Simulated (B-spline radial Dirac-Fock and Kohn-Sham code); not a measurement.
X-ray scattering factor of Fr⁷⁴⁺

System: Fr⁷⁴⁺, [Ne] 3s2 3p1.

Method: relativistic Hartree-Fock (Dirac-Fock) wave functions, averaged over the configuration. Computed with an atomic code on a B-spline grid. f₀ is the Fourier transform of the spherical electron density, S the Waller-Hartree incoherent function, and s = sin θ/λ. The electron scattering factor follows from the Mott-Bethe formula f_e = 0.023934 Å⁻¹·(Z − f₀)/s².

```csv
s (Å⁻¹),f₀,S,f_e (Å)
0,13.000,0.000,–
0.05,12.998,0.003,708.465
0.1,12.992,0.012,177.131
0.15,12.982,0.026,78.735
0.2,12.968,0.046,44.297
0.25,12.951,0.072,28.357
0.3,12.929,0.103,19.698
0.35,12.903,0.140,14.477
0.4,12.874,0.182,11.088
0.45,12.841,0.229,8.765
0.5,12.804,0.281,7.103
0.6,12.720,0.399,4.938
0.7,12.622,0.535,3.633
0.8,12.511,0.686,2.786
0.9,12.388,0.852,2.205
1,12.253,1.029,1.789
1.1,12.108,1.216,1.481
1.2,11.953,1.411,1.247
1.4,11.618,1.816,0.921
1.6,11.257,2.231,0.708
1.8,10.877,2.642,0.562
2,10.487,3.041,0.458
2.5,9.509,3.950,0.297
3,8.588,4.725,0.209
3.5,7.767,5.393,0.155
4,7.055,5.994,0.120
5,5.896,7.076,0.078
6,4.959,8.027,0.055
```

f₀ starts at the number of electrons, 13, and has fallen to half at s ≈ 4.48 Å⁻¹. The sum of ⟨r²⟩ over the electrons is 0.1078 bohr². For an ion f_e diverges as s goes to zero, because of the net charge.
